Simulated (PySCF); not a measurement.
Al(Me)(OH)2(SH2) (CH7AlO2S), SMILES S.[OH][Al]([CH3])[OH] (of its parts, which are bonded in the computed structure), neutral, multiplicity 1. Atoms are numbered in the order given.

```xyz
12

Al     0.5437     0.4335     0.0812
C      1.7326     0.0118    -1.4029
H      1.9704    -1.0657    -1.4225
H      2.6953     0.5468    -1.3225
H      1.3018     0.2692    -2.3855
O      0.7400    -0.3883     1.6031
H      0.7791     0.1065     2.4272
O     -0.2999     1.9304     0.2476
H     -0.2784     2.6376    -0.4020
S     -1.5071    -1.1803    -0.3364
H     -1.0298    -1.4559     0.9104
H     -2.3101    -0.1970     0.1322
```

Geometry optimised at r2SCAN-D4/def2-SVP. The structure was generated by enumeration; whether it is a known compound was not checked. Other conformers were not sampled.

Two levels are set side by side: PBE/pcSseg-1 (PySCF) and B3LYP/pcSseg-1 (PySCF). GIAO shifts against H2O (¹⁷O), H2S (³³S), TMS (¹H), TMS (¹³C) at the same level; non-relativistic, no solvent, atoms listed together averaged. Differences are taken from unrounded values.

```tsv
quantity	PBE
δ(¹³C) of C2 (ppm)	-11.0
δ(¹H) of H7, H9 (ppm)	1.61
δ(³³S) of S10 (ppm)	77.8
```

Question: These are the PBE values. What does B3LYP give? (Estimate from the structure and the level; the computed values follow.)

Answer: 
| quantity | B3LYP | PBE minus B3LYP |
|---|---|---|
| δ(¹³C) of C2 (ppm) | -11.0 | 0.0 |
| δ(¹H) of H7, H9 (ppm) | 1.54 | 0.07 |
| δ(³³S) of S10 (ppm) | 66.3 | 11.5 |

Rough cost on one machine, each run with all the roots and properties that it gave: B3LYP against PBE within a factor of 2.
